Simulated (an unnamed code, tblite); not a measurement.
Series BH2X: vertical IE (eV) at several levels, gas phase, relaxed structures; the unnamed code, xTB through tblite. Core potentials for I in the def2 sets, no spin–orbit coupling. Raw xTB energies of ions are shifted by several eV. A dash marks a value that wasn't run or was left out as unsound. The structures are stationary points that may keep the symmetry of their start. Correlated methods freeze inner cores and use unrestricted references for open shells.

| species | state | geometry | GFN1-xTB | PBE-D4/def2-TZVP | r2SCAN-D4/def2-TZVP | PBE0-D4/def2-TZVP | CCSD(T)/def2-TZVPP |
| --- | --- | --- | --- | --- | --- | --- | --- |
| BH2I | singlet to doublet | PBE-D4/def2-TZVP | 15.23 | 9.80 | 9.86 | 9.92 | 9.94 |
| BH2Br | singlet to doublet | r2SCAN-D4/def2-TZVP | 15.97 | 10.57 | 10.70 | 10.77 | 10.87 |
| BH2(CN) (CH2BN) | singlet to doublet | PBE0-D4/def2-TZVP | 16.70 | 12.09 | 12.15 | 12.31 | 12.71 |
| BH2(OH) (BOH3) | singlet to doublet | r2SCAN-D4/def2-TZVP | 16.25 | 11.47 | 11.59 | 11.77 | 12.08 |
| BH2(NH2) (BNH4) | singlet to doublet | PBE-D4/def2-TZVP | 15.79 | 11.21 | 11.20 | 11.26 | 11.27 |
| BH2(NCS) (CH2BNS) | singlet to doublet | B3LYP-D4/def2-TZVP | 14.79 | 9.45 | 9.50 | 9.60 | 9.65 |
| BH2Me (CH5B) | singlet to doublet | r2SCAN-D4/def2-TZVP | 15.96 | 11.35 | 11.48 | 11.67 | 12.10 |
| BH2(CF3) (CH2BF3) | singlet to doublet | PBE-D4/def2-SVP | 17.31 | 12.18 | 12.40 | 12.72 | – |
| BH2(SiH3) (SiBH5) | singlet to doublet | B3LYP-D4/def2-TZVP | 14.71 | 10.65 | 10.71 | 10.79 | 10.93 |
| BH2(SMe) (CH5BS) | singlet to doublet | PBE0-D4/def2-TZVP | 15.40 | 10.11 | 10.08 | 10.11 | 10.15 |

(1) Estimate the rows for BH2Cl (singlet to doublet, PBE0-D4/def2-TZVP geometry); BH2F (singlet to doublet, PBE-D4/def2-TZVP geometry); BH2(CCH) (C2H3B) (singlet to doublet, PBE0-D4/def2-TZVP geometry); BH2(NCO) (CH2BNO) (singlet to doublet, PBE-D4/def2-TZVP geometry).

(1) 
```
          species               state           geometry  GFN1-xTB  PBE-D4/def2-TZVP  r2SCAN-D4/def2-TZVP  PBE0-D4/def2-TZVP  CCSD(T)/def2-TZVPP
            BH2Cl  singlet to doublet  PBE0-D4/def2-TZVP     15.50             11.06                11.18              11.31               11.50
             BH2F  singlet to doublet   PBE-D4/def2-TZVP     16.99             12.09                12.23              12.43               12.73
 BH2(CCH) (C2H3B)  singlet to doublet  PBE0-D4/def2-TZVP     15.57             10.37                10.34              10.48               10.79
BH2(NCO) (CH2BNO)  singlet to doublet   PBE-D4/def2-TZVP     15.92             10.50                10.58              10.77               11.00
```

Over the 13 species that have every level, the mean is 15.75 at GFN1-xTB, 10.82 at PBE-D4/def2-TZVP, 10.89 at r2SCAN-D4/def2-TZVP, 11.01 at PBE0-D4/def2-TZVP, 11.21 at CCSD(T)/def2-TZVPP. The mean absolute difference from CCSD(T)/def2-TZVPP, which is a yardstick and not exact, is 4.54 for GFN1-xTB, 0.38 for PBE-D4/def2-TZVP, 0.32 for r2SCAN-D4/def2-TZVP, 0.19 for PBE0-D4/def2-TZVP (levels in sets of like size).

Run times on various Arm Neoverse and Intel Xeon processors: PBE0-D4/def2-TZVP single point in the unnamed code (42 runs, 4 to 8 atoms), 0.35 to 5.5 s each on 4 threads; PBE-D4/def2-TZVP relaxation in the unnamed code (4 runs, 4 to 6 atoms), 1.4 to 14 s each on 4 threads; PBE0-D4/def2-TZVP relaxation in the unnamed code (4 runs, 4 to 8 atoms), 1.6 to 15 s each on 4 threads; CCSD(T)/def2-TZVPP single point in the unnamed code (27 runs, 4 to 8 atoms), 0.55 s to 4.2 min each on 4 threads; PBE-D4/def2-SVP relaxation in the unnamed code (7 atoms), 4.8 s on 4 threads. The hosts were shared, and the unnamed code was a development build.
